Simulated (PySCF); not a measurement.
## wB97M-V on At (astatine, neutral)

Configuration: [Xe] 4f14 5d10 6s2 6p5, 2P determinant. Computed with PySCF 2.14 in aug-cc-pVDZ-PP with ECP60MDF (5s4p3d, 32 functions), with scalar relativity through the core potential.

| Property | Result |
| --- | --- |
| Total energy | -262.4151 hartree |
| One-electron energy | -454.6825 hartree |
| Hartree (Coulomb) energy | 211.6655 hartree |
| Exchange-correlation energy | -19.3980 hartree |
| ⟨S²⟩ | 0.7515 |
| ⟨L²⟩ | 2.007 |
| Sum of ⟨r⟩ | 35.62 bohr |
| Sum of ⟨r²⟩ | 70.04 bohr² |
| Traceless quadrupole moment −½Σ⟨3z² − r²⟩ along its main axis | 3.32 e·bohr² |

| shell | electrons | mean orbital energy (hartree) | spread (hartree) | rms radius, mean of both spins (bohr) |
| --- | --- | --- | --- | --- |
| 5s α | 1 | -7.19033 | 0 | 0.848 |
| 5s β | 1 | -7.18661 | 0 | 0.848 |
| 5p α | 3 | -4.63445 | 0.02286 | 0.958 |
| 5p β | 3 | -4.63140 | 0.01711 | 0.958 |
| 5d α | 5 | -1.65399 | 0.02760 | 1.20 |
| 5d β | 5 | -1.64858 | 0.01931 | 1.20 |
| 6s α | 1 | -0.89026 | 0 | 2.12 |
| 6s β | 1 | -0.84994 | 0 | 2.12 |
| 6p α | 3 | -0.37615 | 0.04063 | 2.81 |
| 6p β | 2 | -0.34993 | 0 | 2.81 |

Energies and moments cover only the electrons outside the core potential. Spin-orbit coupling, absent here, splits the open shell strongly.
